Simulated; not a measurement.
Gas-phase electronic energies from the program, PBE0-D4/def2-TZVP geometries. CCSD(T)/CBS adds triple-zeta CCSD(T) − MP2 to the extrapolated MP2 energy (def2 sets, frozen cores). Functionals use def2-TZVPP. B3LYP here is the variant with VWN-RPA as its local correlation; programs differ in this. One conformer a species, not always the lowest.

Consider the ligand exchange at the Si–N bond: `O/C(Cl)=N/[SiH3]` + `FC(F)(F)S` → `FC(F)(F)S[SiH3]` + `N=C(O)Cl`.

`O/C(Cl)=N/[SiH3]`:

```xyz
9

O     2.037    0.925   -1.022
C     1.022    0.176   -0.600
Cl    1.229   -1.444   -1.226
N     0.089    0.571    0.118
Si   -1.270   -0.328    0.713
H     1.886    1.809   -0.656
H    -2.111   -0.805   -0.415
H    -2.064    0.586    1.566
H    -0.818   -1.490    1.522
```

`FC(F)(F)S`:

```xyz
6

F     1.653   -0.161   -0.220
C     0.384    0.193   -0.026
F     0.046    1.066   -0.975
F     0.305    0.836    1.139
S    -0.624   -1.303   -0.066
H    -1.765   -0.629    0.148
```

`FC(F)(F)S[SiH3]`:

```xyz
9

F     0.339    1.052   -1.603
C    -0.200   -0.164   -1.485
F     0.811   -1.035   -1.460
F    -0.916   -0.401   -2.581
S    -1.287   -0.312   -0.047
Si    0.114    0.147    1.522
H     1.229   -0.828    1.535
H    -0.723    0.014    2.737
H     0.633    1.527    1.383
```

`N=C(O)Cl`:

```xyz
6

N    -0.119   -0.122   -1.073
C     0.128    0.060    0.139
O    -0.734   -0.206    1.116
Cl    1.605    0.680    0.811
H     0.650    0.133   -1.679
H    -1.531   -0.545    0.685
```

```tsv
level	ΔE (kcal/mol)
r2SCAN-D4	-1.6
B3LYP	-0.5
```

Task: What does CCSD(T)/CBS give? (Best estimate.)

Result: the program gave: -1.2 kcal/mol. The listed levels differ from it by -0.4, 0.7 kcal/mol.

Largest T1 diagnostic among the species: 0.013.

Leaving LDA and LC-ωPBE aside and taking each functional with its dispersion term where it has one, the values, not all of them listed here, spread over 2.7 kcal/mol, from PBE-D4 to CAM-B3LYP-D4. LDA lies +1.0 kcal/mol from PBE without D4. At CCSD(T), def2-SVP lies +1.0 kcal/mol from the extrapolated value and def2-TZVPP +0.6 kcal/mol.

CCSD(T)/CBS has its own doubt, a few kJ/mol and more with outer-core shells, so smaller differences from it don't rank the levels.

Wall times of runs on species here (6 to 9 atoms): PBE-D4/def2-TZVPP single point (4 runs), 1.2 to 2.4 s each; LC-wPBE/def2-TZVPP single point (3 runs), 1.8 to 2.5 s each; CAM-B3LYP-D4/def2-TZVPP single point (4 runs), 1.8 to 3.4 s each; B3LYP-D4/def2-TZVPP single point (4 runs), 1.9 to 4.4 s each; PBE0-D4/def2-TZVP relaxation (4 runs), 13 to 33 s each; PBE0-D4/def2-TZVP vibrational analysis (4 runs), 49 s to 2.2 min each. They ran on 2 to 4 threads of Arm Neoverse V1 or Intel Xeon at 2.6 GHz (where recorded). Some hosts were shared, and the program was a development build.
